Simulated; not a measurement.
Problem. Coherent X-ray form factor from a spherical all-electron density. All-electron calculation, scalar-relativistic Kohn-Sham, PBEsol, spin-polarised, spherical densities, finite nucleus; Fermi nuclear charge, rms radius of each element as measured or else 0.836 A^(1/3) + 0.57 fm. Program: a radial shooting solver on a logarithmic mesh with Libxc functionals.

| sin(theta)/lambda (1/angstrom) | f0 (electrons) |
|---|---|
| 0.05 | 64.836 |
| 0.1 | 64.350 |
| 0.15 | 63.555 |
| 0.2 | 62.474 |
| 0.25 | 61.136 |
| 0.3 | 59.578 |
| 0.4 | 55.951 |
| 0.5 | 51.907 |
| 0.6 | 47.730 |
| 0.8 | 39.784 |
| 1 | 33.045 |
| 1.25 | 26.517 |
| 1.5 | 21.808 |
| 2 | 16.286 |

The species is in the configuration that NIST lists as its ground one. Which atom or ion scatters so?

Solution. The francium ion Fr22+, [Kr] 4d10 4f14 5s2 5p3. Extrapolating in s^2 from the first two rows gives f0(0) = 65.0, near the electron count 65; among species with that count, the fall with angle is slower the higher Z, and the table is that of Z = 87; from so few rows the species is fixed only to a neighbour or two.

Run time: the calculation behind this took 0.28 s on one thread (processor not recorded).
